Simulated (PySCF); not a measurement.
Isomers of C6H9NS, one conformer each; single-point electronic energies without zero-point terms and without any empirical dispersion term.

All values: wB97X-D/def2-SVPD (PySCF, non-relativistic), each on one gas-phase PBE0-D3(BJ)/def2-SVP geometry that isn't relaxed in the solvent. The solvent is an IEF-PCM continuum (Bondi radii, 1.10 Å for H, scaled by 1.2). The model holds no explicit solvent molecules, cavitation or dispersion.

| isomer | relative energy, gas (kcal/mol) | dipole (D) |
| --- | --- | --- |
| `CC(C)c1cscn1` | 0.0 | 1.20 |
| `CCCc1cncs1` | 1.9 | 2.18 |
| `[C@H]1(S[C@@H](CC1)C)C#N` | 6.4 | 4.58 |
| `c1c(n(cc1)C)SC` | 8.9 | 0.73 |
| `C[C@@H](S)[C@@H]1C[C@H]1C#N` | 25.7 | 3.08 |
| `C=CC[C@@H](C#N)SC` | 31.7 | 3.27 |
| `CC#CCN(C)C=S` | 45.2 | 5.24 |
| `C#CCN(C)C(C)=S` | 51.0 | 4.83 |

Task: How do the relative energies look in chloroform (ε = 4.711)?

Result: 
```csv
isomer,"relative energy, solvent (kcal/mol)",E(solvent) − E(gas) (kcal/mol),dipole in solvent (D)
`CC(C)c1cscn1`,0.0,-2.9,1.67
`CCCc1cncs1`,1.4,-3.5,2.79
`[C@H]1(S[C@@H](CC1)C)C#N`,3.4,-6.0,5.67
`c1c(n(cc1)C)SC`,7.8,-4.0,0.89
`C[C@@H](S)[C@@H]1C[C@H]1C#N`,21.6,-7.0,3.63
`C=CC[C@@H](C#N)SC`,29.0,-5.7,4.01
`CC#CCN(C)C=S`,41.7,-6.4,6.79
`C#CCN(C)C(C)=S`,47.3,-6.6,6.44
```

The order is unchanged. Conformers: `[CH3:1][CH:2]([CH3:3])[c:4]1[cH:5][s:6][cH:7][n:8]1` with C1–C2–C4–C5 -118°; `[CH3:1][CH2:2][CH2:3][c:4]1[cH:5][n:6][cH:7][s:8]1` with C1–C2–C3–C4 -60°, C2–C3–C4–C5 118°; `[CH3:1][C@@H:2]1[CH2:3][CH2:4][C@H:5]([C:6]#[N:7])[S:8]1` with C1–C2–C3–C4 -157°, C2–C3–C4–C5 50°, C3–C4–C5–C6 79°, C4–C5–S8–C2 19°; `[CH3:1][S:2][c:3]1[cH:4][cH:5][cH:6][n:7]1[CH3:8]` with C1–S2–C3–C4 1°; `[CH3:1][C@@H:2]([SH:3])[C@@H:4]1[CH2:5][C@H:6]1[C:7]#[N:8]` with C1–C2–S3–H 61°, C1–C2–C4–C5 154°; `[CH2:1]=[CH:2][CH2:3][C@@H:4]([C:5]#[N:6])[S:7][CH3:8]` with C1–C2–C3–C4 117°, C2–C3–C4–C5 60°, C3–C4–S7–C8 -68°; `[CH3:1][C:2]#[C:3][CH2:4][N:5]([CH3:6])[CH:7]=[S:8]` with C3–C4–N5–C6 62°, C4–N5–C7–S8 -1°; `[CH:1]#[C:2][CH2:3][N:4]([CH3:5])[C:6]([CH3:7])=[S:8]` with C2–C3–N4–C5 58°, C3–N4–C6–C7 179°. `C[C@@H](S)[C@@H]1C[C@H]1C#N` gains most from the continuum, while `CC#CCN(C)C=S` has the largest gas-phase dipole. The gains span 4.1 kcal/mol, the gas-phase energies 51.0 kcal/mol.

Time and hardware: 16 timed runs behind this (TDDFT wB97X-D/def2-SVPD; inputs of 17 atoms) took 51 s to 2.9 min of wall time each (median 2 min), on one thread of Arm Neoverse V1 (where recorded). Some hosts were shared with other jobs, which can slow a run.
